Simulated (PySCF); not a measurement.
## Computed vibrations of ThO2

ThO2 (singlet). PySCF 2.14.0, RKS PBE0, Th Stuttgart RSC 1997 with ECP60, O def2-SVP; non-relativistic Hamiltonian with scalar-relativistic core potentials where named; density fitting; no spin-orbit coupling. Central differences of gradients.

```xyz
3

Th    0.0000    0.0000    0.0000
O     0.0000    0.0000    1.8855
O     0.0000    0.0000   -1.8855
```

Run from Python with OMP_NUM_THREADS=2. Where DIIS fails, smearing, a level shift and second-order steps follow.
It took 19 s on 2 threads of Intel(R) Xeon(R) Platinum 8375C CPU @ 2.90GHz (Ice Lake) (shared host).

(1) What are the harmonic wavenumbers and infrared intensities?

(2) Is this a minimum?

Answers

(1) Modes are labelled in D∞h; negative numbers are unstable modes, those under 60 cm⁻¹ near the noise; a finer grid moves soft modes by up to 10 cm⁻¹.
| cm⁻¹ | km/mol | symmetry |
| --- | --- | --- |
| -137 | – | πu |
| -137 | – | πu |
| 784 | 0.0 | σg+ |
| 798 | 638.1 | σu+ |

(2) No: 2 unstable; the lowest moves the atoms so:
```
Th   0.01  0.10  0.00
O   -0.04 -0.70  0.00
O   -0.04 -0.70  0.00
```
